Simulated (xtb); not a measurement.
xtb input (GFN2-xTB):

```bash
xtb mol.xyz --gfn 2 --ohess tight --chrg 0 --uhf 0
```
mol.xyz:
```
13

C     -1.80002319     0.90764896    -2.31666973
C     -1.07826659     0.56658012    -1.38429379
Si    -0.01106862     0.00846485     0.01383862
C      1.05618128     1.40866598     0.49666761
C      1.75628932     2.30829731     0.89520020
C      1.04676396    -1.42064258    -0.57780917
C      1.73600776    -2.34220671    -0.89689862
C     -1.02762846    -0.49219805     1.40019798
C     -1.73513925    -0.85680182     2.33632916
H     -2.39349195     1.16661327    -3.06364148
H      2.36754442     3.12812126     1.14489677
H      2.35613702    -3.16877886    -1.21477656
H     -2.34778103    -1.17506286     3.12137987
```

Output:

```
           -------------------------------------------------
          |                Calculation Setup                |
           -------------------------------------------------

           -------------------------------------------------
          |                 G F N 2 - x T B                 |
           -------------------------------------------------

        Reference                      10.1021/acs.jctc.8b01176
      * Hamiltonian:
        H0-scaling (s, p, d)           1.850000    2.230000    2.230000
        zeta-weighting                 0.500000
      * Dispersion:
        s8                             2.700000
        a1                             0.520000
        a2                             5.000000
        s9                             5.000000
      * Repulsion:
        kExp                           1.500000    1.000000
        rExp                           1.000000
      * Coulomb:
        alpha                          2.000000
        third order                    shell-resolved
        anisotropic                    true
        a3                             3.000000
        a5                             4.000000
        cn-shift                       1.200000
        cn-exp                         4.000000
        max-rad                        5.000000

          ...................................................
          :                      SETUP                      :
          :.................................................:
          :  # basis functions                  46          :
          :  # atomic orbitals                  45          :
          :  # shells                           23          :
          :  # electrons                        40          :
          :  max. iterations                   250          :
          :  Hamiltonian                  GFN2-xTB          :
          :  restarted?                      false          :
          :  GBSA solvation                  false          :
          :  PC potential                    false          :
          :  electronic temp.          300.0000000     K    :
          :  accuracy                    1.0000000          :
          :  -> integral cutoff          0.2500000E+02      :
          :  -> integral neglect         0.1000000E-07      :
          :  -> SCF convergence          0.1000000E-05 Eh   :
          :  -> wf. convergence          0.1000000E-03 e    :
          :  Broyden damping             0.4000000          :
          :  net charge                          0          :
          :  unpaired electrons                  0          :
          ...................................................

 iter      E             dE          RMSdq      gap      omega  full diag
   1    -21.1180735 -0.211181E+02  0.928E+00    5.17       0.0  T
   2    -21.1365248 -0.184513E-01  0.540E+00    4.82       1.0  T
   3    -21.0095762  0.126949E+00  0.313E+00    4.99       1.0  T
   4    -21.1278979 -0.118322E+00  0.973E-01    4.89       1.0  T
   5    -21.1457542 -0.178563E-01  0.286E-01    4.81       1.0  T
   6    -21.1462161 -0.461857E-03  0.143E-01    4.84       1.0  T
[...]
 * 1 distinct bonds (by element types)

   Z      Z             #   av. dist./Å        max./Å        min./Å
   6 C    6 C           4     1.2011895     1.2012352     1.2011266

           -------------------------------------------------
          |               Frequency Printout                |
           -------------------------------------------------
 projected vibrational frequencies (cm⁻¹)
eigval :       -0.00    -0.00    -0.00    -0.00     0.00     0.00
eigval :       65.56    65.77    86.78    86.99    87.14   205.85
eigval :      206.03   206.20   265.26   265.56   301.67   301.70
eigval :      301.94   512.56   670.47   670.69   670.71   673.77
eigval :      673.81   673.90   677.52   677.82   729.66   730.10
eigval :      730.24  2211.67  2211.93  2212.24  2216.33  3356.26
eigval :     3356.37  3356.70  3356.89
 reduced masses (amu)
   1: 11.19   2: 14.27   3: 14.22   4: 11.21   5: 14.75   6: 12.67   7: 10.52   8: 10.52
   9: 12.86  10: 12.86  11: 12.86  12: 11.28  13: 11.28  14: 11.28  15: 11.73  16: 11.73
  17: 12.88  18: 12.88  19: 12.88  20: 11.50  21:  5.35  22:  5.31  23:  5.33  24:  2.84
  25:  2.84  26:  2.84  27:  2.78  28:  2.78  29: 18.29  30: 18.32  31: 18.34  32: 11.07
  33: 11.07  34: 11.07  35: 11.02  36:  2.51  37:  2.51  38:  2.51  39:  2.51
 IR intensities (km·mol⁻¹)
   1:  0.00   2:  0.00   3:  0.00   4:  0.00   5:  0.00   6:  0.00   7:  0.00   8:  0.01
   9:  0.15  10:  0.16  11:  0.16  12:  0.00  13:  0.00  14:  0.00  15:  0.00  16:  0.00
  17: 57.33  18: 57.34  19: 57.30  20:  0.00  21:  8.48  22:  8.51  23:  8.49  24:  0.01
  25:  0.00  26:  0.00  27:  0.00  28:  0.02  29:242.20  30:241.94  31:241.71  32: 61.26
  33: 61.20  34: 61.23  35:  0.28  36:  5.99  37:  4.74  38:  5.99  39:  1.30
 Raman intensities (Ä⁴*amu⁻¹)
   1:  0.00   2:  0.00   3:  0.00   4:  0.00   5:  0.00   6:  0.00   7:  0.00   8:  0.00
   9:  0.00  10:  0.00  11:  0.00  12:  0.00  13:  0.00  14:  0.00  15:  0.00  16:  0.00
  17:  0.00  18:  0.00  19:  0.00  20:  0.00  21:  0.00  22:  0.00  23:  0.00  24:  0.00
  25:  0.00  26:  0.00  27:  0.00  28:  0.00  29:  0.00  30:  0.00  31:  0.00  32:  0.00
  33:  0.00  34:  0.00  35:  0.00  36:  0.00  37:  0.00  38:  0.00  39:  0.00
 output can be read by thermo (or use thermo option).
 writing <g98.out> molden fake output.
 recommended (thermochemical) frequency scaling factor: 1.0
           -------------------------------------------------
          |             Thermodynamic Functions             |
           -------------------------------------------------

td  symmetry found (for desy threshold:  0.10E+00) used in thermo

          ...................................................
          :                      SETUP                      :
          :.................................................:
          :  # frequencies                          33      :
          :  # imaginary freq.                       0      :
          :  linear?                             false      :
          :  only rotor calc.                    false      :
          :  symmetry                               td      :
          :  rotational number                      12      :
          :  scaling factor                  1.0000000      :
          :  rotor cutoff                   50.0000000 cm⁻¹ :
          :  imag. cutoff                  -20.0000000 cm⁻¹ :
          :.................................................:

    mode    ω/cm⁻¹     T·S(HO)/kcal·mol⁻¹    T·S(FR)/kcal·mol⁻¹   T·S(vib)
   ------------------------------------------------------------------------
       1     65.56    -1.27684 ( 74.72%)    -0.97614 ( 25.28%)    -1.20081
       2     65.77    -1.27491 ( 74.96%)    -0.97517 ( 25.04%)    -1.19986
       3     86.78    -1.11248 ( 90.08%)    -0.89308 (  9.92%)    -1.09071
       4     86.99    -1.11113 ( 90.16%)    -0.89239 (  9.84%)    -1.08960
       5     87.14    -1.11012 ( 90.22%)    -0.89188 (  9.78%)    -1.08878
       6    205.85    -0.62019 ( 99.65%)    -0.63727 (  0.35%)    -0.62025
       7    206.03    -0.61973 ( 99.65%)    -0.63702 (  0.35%)    -0.61979
       8    206.20    -0.61927 ( 99.66%)    -0.63677 (  0.34%)    -0.61933
       9    265.26    -0.48505 ( 99.87%)    -0.56217 (  0.13%)    -0.48515
      10    265.56    -0.48446 ( 99.87%)    -0.56183 (  0.13%)    -0.48456
   ------------------------------------------------------------------------

   temp. (K)  partition function   enthalpy   heat capacity  entropy
                                   cal/mol     cal/K/mol   cal/K/mol   J/K/mol
 298.15  VIB  0.939E+04             5793.445     33.613     36.887
         ROT  0.617E+05              888.752      2.981     24.900
         INT  0.579E+09             6682.197     36.594     61.787
         TR   0.140E+28             1481.254      4.968     40.440
         TOT                        8163.4514    41.5623   102.2274   427.7194

       T/K    H(0)-H(T)+PV         H(T)/Eh          T*S/Eh         G(T)/Eh
   ------------------------------------------------------------------------
    298.15    0.130093E-01    0.877699E-01    0.485715E-01    0.391983E-01
   ------------------------------------------------------------------------

         :::::::::::::::::::::::::::::::::::::::::::::::::::::
         ::                  THERMODYNAMIC                  ::
         :::::::::::::::::::::::::::::::::::::::::::::::::::::
         :: total free energy         -20.530370743840 Eh   ::
         ::.................................................::
         :: total energy              -20.569569076787 Eh   ::
         :: zero point energy           0.074760580626 Eh   ::
         :: G(RRHO) w/o ZPVE           -0.035562247679 Eh   ::
         :: G(RRHO) contrib.            0.039198332947 Eh   ::
         :::::::::::::::::::::::::::::::::::::::::::::::::::::

optimized geometry written to: xtbopt.xyz

           -------------------------------------------------
          | TOTAL ENERGY              -20.569569076787 Eh   |
          | TOTAL ENTHALPY            -20.481799208319 Eh   |
          | TOTAL FREE ENERGY         -20.530370743840 Eh   |
          | GRADIENT NORM               0.000307188627 Eh/α |
          | HOMO-LUMO GAP               5.100204967055 eV   |
           -------------------------------------------------

------------------------------------------------------------------------
------------------------------------------------------------------------
 total:
 SCF:
 ANC optimizer:
 analytical hessian:
Note: The following floating-point exceptions are signalling: IEEE_UNDERFLOW_FLAG IEEE_DENORMAL
normal termination of xtb
```
